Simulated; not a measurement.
Effect of the nuclear size on the berkelium ion Bk+, [Rn] 5f9 7s1. All-electron calculation, Dirac Kohn-Sham, PBE, spin-unpolarised, spherical densities, finite nucleus; open shells fill j = l - 1/2 first; Fermi nuclear charge, rms radius 5.82 fm. Program: a radial shooting solver on a logarithmic mesh with Libxc functionals. The rms radius is varied about that value; shifts are against it.

[
 {"rms radius (fm)": "4.7918", "total energy shift (eV)": "-193", "density at nucleus (e/bohr^3)": "1.07e+07", "1s1/2 shift (meV)": "-73500", "2s1/2 shift (meV)": "-13100", "6s1/2 shift (meV)": "-43.8", "6p1/2 shift (meV)": "-1.29", "7s1/2 shift (meV)": "-3.98", "5f7/2 shift (meV)": "4.44", "7p1/2 (empty) shift (meV)": "0.563"},
 {"rms radius (fm)": "5.257", "total energy shift (eV)": "-107", "density at nucleus (e/bohr^3)": "1.009e+07", "1s1/2 shift (meV)": "-40800", "2s1/2 shift (meV)": "-7260", "6s1/2 shift (meV)": "-24.3", "6p1/2 shift (meV)": "-0.720", "7s1/2 shift (meV)": "-2.21", "5f7/2 shift (meV)": "2.46", "7p1/2 (empty) shift (meV)": "0.312"},
 {"rms radius (fm)": "5.8153", "total energy shift (eV)": "0", "density at nucleus (e/bohr^3)": "9.453e+06", "1s1/2 shift (meV)": "0.000", "2s1/2 shift (meV)": "0.000", "6s1/2 shift (meV)": "0.000", "6p1/2 shift (meV)": "0.000", "7s1/2 shift (meV)": "0.000", "5f7/2 shift (meV)": "0.000", "7p1/2 (empty) shift (meV)": "0.000"},
 {"rms radius (fm)": "6.1177", "total energy shift (eV)": "59.6", "density at nucleus (e/bohr^3)": "9.15e+06", "1s1/2 shift (meV)": "22700", "2s1/2 shift (meV)": "4040", "6s1/2 shift (meV)": "13.5", "6p1/2 shift (meV)": "0.404", "7s1/2 shift (meV)": "1.23", "5f7/2 shift (meV)": "-1.37", "7p1/2 (empty) shift (meV)": "-0.173"},
 {"rms radius (fm)": "6.5364", "total energy shift (eV)": "144", "density at nucleus (e/bohr^3)": "8.768e+06", "1s1/2 shift (meV)": "54800", "2s1/2 shift (meV)": "9750", "6s1/2 shift (meV)": "32.6", "6p1/2 shift (meV)": "0.981", "7s1/2 shift (meV)": "2.96", "5f7/2 shift (meV)": "-3.31", "7p1/2 (empty) shift (meV)": "-0.418"}
]

Slopes of the eigenvalues against <r^2> in GHz/fm^2, as finite differences over the two radii next to the reference (eigenvalue slopes, not the field-shift constants of lines): 1s1/2 1570000, 2s1/2 279000, 6s1/2 933, 6p1/2 27.8, 7s1/2 84.7, 5f7/2 -94.6, 7p1/2 (empty) -12.0.

Cost: 5 timed runs behind this took 0.43 to 0.52 s of wall time each (median 0.51 s), on one thread (processor not recorded).
